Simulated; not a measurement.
Isoelectronic series with 47 electrons, each ion in its NIST ground configuration. Method: Dirac Kohn-Sham, PBE, spin-unpolarised, spherical densities, point nucleus; open shells fill j = l - 1/2 first; computed with a radial shooting solver on a logarithmic mesh with Libxc functionals. Total energies (hartree) and mean radii <r> (bohr) (* marks an orbital that is empty in some or all of the ions):

Ag: configuration [Kr] 4d10 5s1; E (hartree) -5317.24063; 5s1/2* 3.166; 4d5/2 1.429; 4d3/2 1.403
Te5+: configuration [Kr] 4d10 5s1; E (hartree) -6791.28192; 5s1/2* 1.814; 4d5/2 0.9569; 4d3/2 0.9462
La10+: configuration [Kr] 4d10 5s1; E (hartree) -8472.0874; 5s1/2* 1.372; 4d5/2 0.7528; 4d3/2 0.7443
Sm15+: configuration [Kr] 4d10 4f1; E (hartree) -10365.7577; 5s1/2* 1.127; 4d5/2 0.6323; 4d3/2 0.6245
Ho20+: configuration [Kr] 4d10 4f1; E (hartree) -12481.2499; 5s1/2* 0.9541; 4d5/2 0.5439; 4d3/2 0.5364
Hf25+: configuration [Kr] 4d10 4f1; E (hartree) -14827.1818; 5s1/2* 0.8280; 4d5/2 0.4780; 4d3/2 0.4706
Ir30+: configuration [Kr] 4d10 4f1; E (hartree) -17415.1675; 5s1/2* 0.7309; 4d5/2 0.4268; 4d3/2 0.4194
Pb35+: configuration [Kr] 4d10 4f1; E (hartree) -20259.4200; 5s1/2* 0.6532; 4d5/2 0.3857; 4d3/2 0.3782
Fr40+: configuration [Kr] 4d10 4f1; E (hartree) -23377.4891; 5s1/2* 0.5893; 4d5/2 0.3519; 4d3/2 0.3443
U45+: configuration [Kr] 4d10 4f1; E (hartree) -26791.3605; 5s1/2* 0.5355; 4d5/2 0.3236; 4d3/2 0.3158
Bk50+: configuration [Kr] 4d10 4f1; E (hartree) -30529.1277; 5s1/2* 0.4893; 4d5/2 0.2995; 4d3/2 0.2915
No55+: configuration [Kr] 4d10 4f1; E (hartree) -34627.6344; 5s1/2* 0.4489; 4d5/2 0.2787; 4d3/2 0.2704

Cost: 12 timed runs behind this took 0.11 to 0.13 s of wall time each (median 0.12 s), on one thread (processor not recorded).
